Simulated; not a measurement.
Reaction (ligand exchange at the Si–S bond): `CC(C)S[SiH3]` + H₂S → `[SiH3]S` + `CC(C)S`

Isolated molecules relaxed with PBE0-D4/def2-TZVP; ΔE leaves out vibrations. CCSD(T)/CBS adds triple-zeta CCSD(T) − MP2 to the extrapolated MP2 energy (def2 sets, frozen cores). This one scheme is used for every species. Each species was taken in one conformer, which may not be the lowest.

| species | HF/CBS(def2) energy (Eh) |
| --- | --- |
| `CC(C)S[SiH3]` | -806.00860 |
| H₂S | -398.72106 |
| `[SiH3]S` | -688.86195 |
| `CC(C)S` | -515.87065 |

Task: Work out ΔE.

Result: ΔE = (-688.86195) + (-515.87065) − (-806.00860) − (-398.72106) = -0.00294 Eh = -1.8 kcal/mol. CCSD(T)/CBS gives +0.4 kcal/mol.

Largest T1 diagnostic among the species: 0.011.

The D4 term adds +1.7 kcal/mol with B3LYP and +1.0 kcal/mol with PBE0; it sums over pairs of atoms, weighted by their polarisabilities, and B3LYP, whose exchange is more repulsive, gets the larger term. In def2-TZVPP, CCSD(T) changes the Hartree–Fock value by +2.1 kcal/mol (the triples alone add +0.4 kcal/mol) and MP2 changes it by +2.4 kcal/mol.

B3LYP here is the variant with VWN-RPA as its local correlation; programs differ in this.

Wall times of runs on species here (3 to 15 atoms): PBE0-D4/def2-TZVPP single point (4 runs), 0.25 to 2.4 s each on 2 to 4 threads, plus one NVIDIA H100 GPU for one of the runs; PBE0-D4/def2-TZVP vibrational analysis (3 runs), 2.9 to 93 s each on 2 to 4 threads. The processor was AMD EPYC 7R13 (where recorded). Some hosts and some GPUs were shared, and the program was a development build.
